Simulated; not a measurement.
Reactions of `[GaH2][SiH]1OCS1`.

Calculated with an electronic-structure code (gas phase, PBE0-D4/def2-TZVP geometries, no zero-point term in ΔE). CBS: MP2 limit from def2 TZ/QZ plus the TZ coupled-cluster correction, frozen cores. This one scheme is used for every species, atoms too. For atomizations the MP2-based limit and the directly extrapolated one differ by several kJ/mol either way, and by 10 to 25 for some Ge, Se and Sn compounds, so smaller differences from it don't rank the levels. No spin–orbit coupling; open shells (•) take unrestricted orbitals. Spin–orbit coupling would lower the free atoms: a little for C, O, S, Si; clearly for Ga. Elements past krypton have def2 core potentials. Bonds to As, Ga, Ge, Te are less sure, by a few kJ/mol each and by 10 to 20 or more in all where they break to atoms, as the def2 sets lack core-valence functions. Scalar relativity is left out up to krypton. Each species was taken in one conformer, which may not be the lowest. Close contacts that the SMILES don't draw, and that count in the energies: Ga···S 2.53 Å in `S[PH][GaH2]`.

| reaction | CCSD(T)/CBS(def2) (eV) |
| --- | --- |
| `[GaH2][SiH]1OCS1` + H₂O → `O[SiH]1OCS1` + `[GaH3]` | -1.17 |
| `[GaH2][SiH]1OCS1` + `[OH][GeH2][TeH]` → `O[SiH]1OCS1` + `[GaH2][GeH2][TeH]` | ? |
| `[GaH2][SiH]1OCS1` + `B[AsH]N` → `B[As](N)[GaH2]` + `C1O[SiH2]S1` | -0.87 |
| `[GaH2][SiH]1OCS1` → C• + Ga• + 5 H• + O• + S• + Si• | 33.62 |
| `[GaH2][SiH]1OCS1` + `OPS` → `S[PH][GaH2]` + `O[SiH]1OCS1` | -1.82 |

**Question.** Fill in the missing values. (Estimate.)

**Answer.** Computed: `[GaH2][SiH]1OCS1` + `[OH][GeH2][TeH]` → `O[SiH]1OCS1` + `[GaH2][GeH2][TeH]`: -1.43 eV.

Largest T1 diagnostic: 0.016, for `B[As](N)[GaH2]`.

Wall-clock times of runs on species here (3 to 10 atoms): PBE0-D4/def2-TZVP relaxation (11 runs), 0.8 to 90 s each; PBE0-D4/def2-TZVP vibrational analysis (11 runs), 0.8 s to 2.8 min each. They ran on 2 to 4 threads of various AMD EPYC, Arm Neoverse and Intel Xeon processors (where recorded). Some hosts were shared, and the program was a development build.
